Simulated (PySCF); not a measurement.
H₄AsF₂GaO, singlet, at a GFN2-xTB geometry (such geometries of metal compounds can be far from the true shape), with bond 3-1 at 1.8 times its length.

PySCF was given this input:
```python
from pyscf import gto, scf, mcscf, mrpt
import numpy

mol = gto.M(
    atom='''
Ga    0.01772473    0.48017566    0.81332742
F     1.68679388    0.72179032    1.25196547
F    -1.74064480   -1.08405453    2.88692729
O    -0.75182132    1.63959606   -0.23590834
H    -1.06833322    2.51897184   -0.04078924
As    0.00877771   -0.91207472   -1.38744943
H     0.43044972   -2.25177770   -1.90919999
H     0.60101560   -0.17710486   -2.53403375
H    -1.33651257   -0.99038060   -2.01166432
''',
    basis='sto-3g',
    verbose=3,
)

mf = scf.RHF(mol)
mf.kernel()
mc = mcscf.CASSCF(mf, 4, 4)
mc.fix_spin_(ss=0.0)
mc.kernel()
occ = numpy.linalg.eigvalsh(mc.fcisolver.make_rdm1(mc.ci, mc.ncas, mc.nelecas))[::-1]
ss = mc.fcisolver.spin_square(mc.ci, mc.ncas, mc.nelecas)[0]
print('natural occupations', occ.round(4), ' <S^2>', round(ss, 4))
e2 = mrpt.NEVPT(mc).kernel()
print('E(NEVPT2) = %.10f' % (mc.e_tot + e2))
```

### Question
What SCF-reference HOMO energy does CASSCF(4,4)+NEVPT2/STO-3G (PySCF) give?

### Answer
-3.30 eV

### Question
Estimate the NEVPT2 correction that CASSCF(4,4)+NEVPT2/STO-3G returns for this input.

### Answer
-0.1105 Eh

### Question
What is the computed total energy (CASSCF(4,4)+NEVPT2/STO-3G)?

### Answer
-4382.5483 Eh

### Question
Predict the SCF-reference HOMO-LUMO gap from CASSCF(4,4)+NEVPT2/STO-3G.

### Answer
7.27 eV

### Question
Roughly what does it cost on one core?

### Answer
around 12 core-seconds (rough).
